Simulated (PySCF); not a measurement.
Zero-point energy (kcal/mol) of eight silicon and germanium compounds: PBE-D3(BJ) beside B3LYP-D3(BJ), computed with PySCF for isolated molecules in the bases named; differences from unrounded values. The eight are the first of their class met in an unordered collection, after screening for sound electronic states; none was chosen by its value. Each level has its own optimised geometry.

| molecule | basis | B3LYP-D3(BJ) |
|---|---|---|
| Si(H)2(NCO)(OMe) (C₂H₅NO₂Si), SMILES CO[SiH2]N=C=O | def2-SVP | 46.17 |
| Se(NH2)(OSiH3) (H5NOSeSi), SMILES N[Se]O[SiH3] | def2-SVP | 34.97 |
| GeFCl3, SMILES [F][Ge]([Cl])([Cl])[Cl] | def2-SVP | 4.18 |
| C4H11FSi, SMILES CC(C)C[SiH2]F | def2-SVP | 88.80 |
| C2H3ClFNSi, SMILES Cl[Si@](N)(F)C#C | def2-SVP | 31.48 |
| Si(H)2(Cl)(Et) (C₂H₇ClSi), SMILES [SiH2](CC)Cl | def2-SVP | 52.70 |
| C2H8F2Si2, SMILES [SiH3]C(C(F)F)[SiH3] | def2-SVP | 57.10 |
| C₃H₅ClOSi, SMILES Cl[Si@@H]1C=COC1 | def2-SVP | 47.35 |

Q: Estimate the PBE-D3(BJ) values and say how PBE-D3(BJ) differs from B3LYP-D3(BJ) over the set. (Estimate from the structure and the level; the computed values follow.)

A: 
| molecule | PBE-D3(BJ) | difference |
|---|---|---|
| Si(H)2(NCO)(OMe) (C₂H₅NO₂Si), SMILES CO[SiH2]N=C=O | 44.74 | -1.43 |
| Se(NH2)(OSiH3) (H5NOSeSi), SMILES N[Se]O[SiH3] | 33.90 | -1.07 |
| GeFCl3, SMILES [F][Ge]([Cl])([Cl])[Cl] | 4.05 | -0.12 |
| C4H11FSi, SMILES CC(C)C[SiH2]F | 86.43 | -2.37 |
| C2H3ClFNSi, SMILES Cl[Si@](N)(F)C#C | 30.65 | -0.83 |
| Si(H)2(Cl)(Et) (C₂H₇ClSi), SMILES [SiH2](CC)Cl | 51.29 | -1.40 |
| C2H8F2Si2, SMILES [SiH3]C(C(F)F)[SiH3] | 55.24 | -1.86 |
| C₃H₅ClOSi, SMILES Cl[Si@@H]1C=COC1 | 45.99 | -1.37 |
PBE-D3(BJ) lies below B3LYP-D3(BJ) in 8 and above it in 0 of the eight; the mean signed difference is -1.31 and the largest -2.37 kcal/mol.
